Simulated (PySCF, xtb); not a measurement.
In(H)2(Cl)(SH2) (ClH4InS), SMILES S.[InH2][Cl] (of its parts, which are bonded in the computed structure), neutral, multiplicity 1.

GFN2-xTB (xtb) at its own geometry gives an orbital gap of 4.58 eV and a dipole moment of 2.56 D.

Geometry: B3LYP-D3(BJ)/def2-SVP. The def2 effective core potentials stand for the cores of In; spin–orbit coupling is left out.

Question: What does PBE0/def2-TZVPD in PySCF give? (An estimate is asked for; the answer gives what the named calculation found.)

Answer: gap 6.88 eV (levels -7.93 and -1.04 eV), dipole 3.37 D.
